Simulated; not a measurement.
A nudged elastic band was laid between two geometries of BCl2H4N + FH (10 atoms, charge 0, multiplicity 1).

Computed with an electronic-structure code, UKS PBE-D4/STO-3G.

* movable images: 9
* climbing image: yes
* spring: 5.0 eV/Å²
* optimiser: quadratic models (default)
* start path: through a guess of the saddle point
* force threshold: 0.05 eV/Å
* iteration limit: 55
* end points: relaxed

Initial state:

```xyz
10
Properties=species:S:1:pos:R:3
B -0.673 0.168 -0.694
H 0.146 1.013 -0.962
Cl -0.819 -1.065 -2.078
Cl -2.260 0.953 -0.127
H 0.917 -0.113 0.839
N -0.069 -0.640 0.593
H 1.501 1.198 -0.076
F 1.913 0.753 0.738
H 0.086 -1.660 0.358
H -0.742 -0.605 1.409
```

Final state:

```xyz
10
Properties=species:S:1:pos:R:3
B -1.282 -0.490 -0.466
H 1.538 2.103 -1.029
Cl -1.013 -1.160 -2.100
Cl -2.488 0.793 -0.161
H 0.972 0.077 0.678
N -0.474 -0.951 0.614
H 1.649 1.633 -0.440
F 1.822 0.619 0.777
H 0.049 -1.857 0.522
H -0.774 -0.767 1.604
```

Problem. What changes between the two ends?

Solution. Bonds broken: B1–H2, H5–N6. Bonds formed: H2–H7. BCl2H4N + FH becomes BCl2H2N + FH + H2.

Problem. Give the energies along the band, and the barrier.

Solution. The forces met the threshold. The highest image is number 4 of 0 to 10, 153.7 kJ/mol above the first end and 18.2 kJ/mol above the last; the last end lies 135.4 kJ/mol above the first. A vibrational analysis at the climbing image gives one clearly imaginary mode, 492i cm⁻¹: a first-order saddle point. The orbitals stay closed-shell, which can raise the energy where a bond breaks towards radicals; this wasn't checked here. Limits of this set-up: minimal basis.

```tsv
image	path coordinate (Å)	energy (kJ/mol)	B1–H2 (Å)	H5–N6 (Å)	H2–H7 (Å)
0	0.00	0.0	1.21	1.15	1.63
1	0.29	3.5	1.23	1.17	1.35
2	0.58	57.8	1.48	1.30	1.07
3	0.86	133.1	1.81	1.45	0.90
4	1.15	153.7	2.14	1.60	0.80
5	1.44	147.6	2.48	1.71	0.77
6	1.73	141.5	2.80	1.76	0.76
7	2.02	138.1	3.09	1.77	0.76
8	2.31	136.4	3.36	1.77	0.76
9	2.60	135.7	3.62	1.77	0.76
10	2.89	135.4	3.87	1.77	0.76
```

Problem. What is the geometry of the highest image?

Solution. 
```xyz
10
Properties=species:S:1:pos:R:3
B -0.921 -0.160 -0.542
H 0.573 1.332 -0.916
Cl -0.740 -0.932 -2.155
Cl -2.205 1.055 -0.218
H 1.133 0.014 0.848
N -0.239 -0.771 0.601
H 1.143 1.216 -0.366
F 1.910 0.689 0.756
H 0.078 -1.766 0.464
H -0.731 -0.677 1.528
```

Problem. What are the harmonic wavenumbers there?

Solution. 492i, 68, 173, 274, 288, 362, 405, 505, 510, 636, 791, 885, 1016, 1022, 1159, 1234, 1270, 1276, 1566, 1706, 3232, 3552, 3726, 3776 cm⁻¹.

Time of the run: 5.3 min on 1 thread of Intel(R) Xeon(R) Processor @ 2.70GHz (shared host), peak memory 0.13 GiB.
